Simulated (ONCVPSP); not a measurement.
## LDA (Perdew-Zunger) ONCV dataset for iron (Fe), scalar-relativistic all-electron reference.

```json
{"Element": "iron", "Generator": "ONCVPSP 4.0.1", "Type": "optimised norm-conserving Vanderbilt (ONCV)", "Functional": "LDA (Perdew-Zunger)", "Relativity": "scalar-relativistic", "Frozen core": "[Ne] 3s2", "Valence charge": "14", "Reference configuration": "3p6 3d6 4s2", "Partial waves": "4s: rc 1.80 bohr, ncon 4, nbas 7, qcut 2.9 1/bohr, 3 projectors, debl 3 Ha; 3p: rc 0.85 bohr, ncon 4, nbas 7, qcut 10.1 1/bohr, 2 projectors, debl 2.7 Ha; 3d: rc 1.50 bohr, ncon 3, nbas 8, qcut 8.4 1/bohr, 1 projector", "Local potential": "polynomial inside 0.75 bohr (lpopt 5, dvloc0 0 Ha)", "Core correction": "Teter function, fcfact 4.5, rcfact 1.35"}
```

All-electron outer shells of the reference configuration (LDA (Perdew-Zunger), scalar-relativistic, ld1.x):

| shell | level (eV) | outermost node (bohr) | outermost maximum (bohr) |
| --- | --- | --- | --- |
| 3s | -93.51 | 0.33 | 0.70 |
| 3p | -59.93 | 0.30 | 0.72 |
| 3d | -7.75 | – | 0.71 |
| 4s | -5.49 | 1.01 | 2.38 |

Q: Is a potential produced?

A: No. ONCVPSP 4.0.1 stopped with "optimize: ERROR ps0norm > uunorm, code will stop": the continuity conditions at rc already need more norm inside rc than the all-electron wave has, so norm conservation cannot be met. It happened in the s channel.

Time and hardware: the ONCVPSP run behind this lasted 0.36 s of wall time on one thread (processor not recorded).
